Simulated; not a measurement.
Q: These are the eigenvalues of the occupied orbitals of an atom or ion with whole-number occupations (hartree). All-electron calculation, Dirac Kohn-Sham, LDA (Slater exchange, Perdew-Wang correlation), spin-unpolarised, spherical densities, finite nucleus; Fermi nuclear charge, rms radius of each element as measured or else 0.836 A^(1/3) + 0.57 fm. Program: a radial shooting solver on a logarithmic mesh with Libxc functionals.

1s1/2: -7806.414
2s1/2: -1796.879
2p1/2: -1764.356
2p3/2: -1297.400
3s1/2: -646.8295
3p1/2: -630.6719
3p3/2: -512.4327
3d3/2: -487.1631
3d5/2: -467.1553
4s1/2: -320.6256

Which element is it, and in what charge state? The configuration may be excited. Open shells, if any, fill j = l - 1/2 first.

A: Z = 115, moscovium, charge +85: Mc85+ in [Ar] 3d10 4s2. The list shows which subshells hold electrons but not how many an open one holds; the 1s level, -7806.4 hartree, gives Z - s = 125.0 by -(Z - s)^2/2, which with screening and relativity narrows Z to a few neighbours, and the depths of the outer levels then fix element, charge and occupations together.

Cost: the run behind this took 0.06 s of wall time on one thread of Arm Neoverse V2. The host was shared, so the time is rough.
